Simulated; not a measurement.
The numbers below are computed, except where a source is named.
Isoelectronic series with 15 electrons, all held in the configuration [Ne] 3s2 3p3, which need not be the ground one along the series. Code: a radial shooting solver on a logarithmic mesh with Libxc functionals. Model: scalar-relativistic Kohn-Sham, PBE, spin-polarised, spherical densities, finite nucleus; open shells are filled with parallel spins first (spin-orbit coupling, left out, can overturn this in heavy ions); Fermi nuclear charge, rms radius of each element as measured or else 0.836 A^(1/3) + 0.57 fm. Total energies (hartree) and orbital eigenvalues (hartree) (* marks an orbital that is empty in some or all of the ions):

ion,E (hartree),3p down*,3p up,3s down,3s up
P,-341.97064,-0.13685,-0.23089,-0.44390,-0.54395
Ca5+,-672.22765,-3.40317,-3.61385,-4.15351,-4.37167
Mn10+,-1119.40793,-9.60713,-9.92307,-10.82612,-11.14922
Zn15+,-1684.95395,-18.66036,-19.07948,-20.39621,-20.82123
Br20+,-2370.95476,-30.56401,-31.08589,-32.89356,-33.41981
Zr25+,-3180.04759,-45.33979,-45.96466,-48.37620,-49.00397
Rh30+,-4115.43554,-63.02025,-63.74865,-66.92231,-67.65248
Sn35+,-5180.95932,-83.64626,-84.47899,-88.62986,-89.46367
Cs40+,-6381.1674,-107.2664,-108.2044,-113.6182,-114.5572
Tb50+,-9208.0873,-163.7208,-164.8733,-174.0413,-175.1968
Yb55+,-10848.5352,-196.6905,-197.9526,-209.8546,-211.1217
Re60+,-12651.7739,-232.9259,-234.2993,-249.7219,-251.1033
Hg65+,-14628.2484,-272.5160,-274.0027,-293.9424,-295.4408
At70+,-16790.6660,-315.5589,-317.1615,-342.8827,-344.5011

Estimate the row of Nd45+.

Answer. E (hartree) -7721.4373; 3p down* -133.9366; 3p up -134.9812; 3s down -142.0312; 3s up -143.0774.

Time and hardware: 15 timed runs behind this took 0.08 to 0.1 s of wall time each (median 0.08 s), on one thread (processor not recorded).
